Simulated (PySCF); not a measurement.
H6BP, charge +1, doublet, geometry from GFN2-xTB (a state made from the parent by changing its charge; the spin is typed, not shown lowest); M062X/6-311G** in PySCF.

Starting point, a job that works:

Input for PySCF:
```python
from pyscf import gto, scf, dft

mol = gto.M(
    atom='''
B 
H  1 1.198516
H  1 1.194943 2 96.510851
H  1 1.194943 3 128.231242 2 103.603376
P  1 1.899031 4 106.183266 2 129.664170
H  5 1.378782 1 115.706427 4 -171.320398
H  5 1.376935 6 102.113526 1 126.256665
H  5 1.378782 7 102.113526 6 -107.174164
''',
    basis='6-311g**',
    charge=1,
    spin=1,
    verbose=3,
)

mf = dft.UKS(mol)
mf.xc = 'm062x'
mf.kernel()
```

It converges to -369.37346 Eh.

Edit:
```diff
     charge=1,
-    spin=1,
+    spin=2,
 )
```

Question: What does the program do after this edit?

Answer: spin was given the multiplicity 2S+1, but PySCF reads 2S. The run stops with an error: `RuntimeError: Electron number 25 and spin 2 are not consistent`.

Edit:
```diff
 H  1 1.194943 3 128.231242 2 103.603376
-P  1 1.899031 4 106.183266 2 129.664170
+P  1 106.183266 4 1.899031 2 129.664170
 H  5 1.378782 1 115.706427 4 -171.320398
```

Question: Predict the outcome of the edited job.

Answer: Distance and angle are swapped in row 5. The run doesn't converge: `SCF not converged.`.

Edit:
```diff
 mf.xc = 'm062x'
+mf.max_cycles = 200
+mf.conv_tol = 1e-2
 mf.kernel()
```

Question: What does the program do after this edit?

Answer: mf.max_cycles is no attribute (max_cycle is), and conv_tol is loose. The run ends without an error, but with the wrong result: -369.37328 Eh against -369.37346 Eh for the correct input (0.116 kcal/mol).
